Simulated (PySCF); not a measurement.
The PySCF input:
```python
from pyscf import gto, scf, dft

mol = gto.Mole()
mol.atom = '''
    N    -1.09724245    0.04055157   -0.08871942
    C     0.13677073    0.01758362    0.04436774
    O     1.32008016    0.04953103    0.02622175
    H    -1.64283484    0.87030244   -0.02174590
    H    -1.64884651   -0.84424951   -0.17924906
'''
mol.basis = 'cc-pvdz'
mol.charge = 1
mol.verbose = 4
mol.build()

mf = dft.RKS(mol)
mf.xc = 'pbe0'
mf.kernel()
g = mf.nuc_grad_method()
grad = g.kernel()
```

**Question.** What total energy does PBE0/cc-pVDZ, gradient in PySCF give?

**Answer.** -168.7891 Eh

**Question.** Give the HOMO-LUMO gap at the level PBE0/cc-pVDZ, gradient.

**Answer.** 8.28 eV

**Question.** What nuclear repulsion energy does PBE0/cc-pVDZ, gradient give?

**Answer.** 65.1111 Eh

**Question.** What is the computed Mulliken (on the basis functions themselves) charges in atom order (PBE0/cc-pVDZ, gradient)?

**Answer.** N1 -0.02, C2 0.46, O3 0.07, H4 0.23, H5 0.26

**Question.** Give the number of basis functions at the level PBE0/cc-pVDZ, gradient.

**Answer.** 52
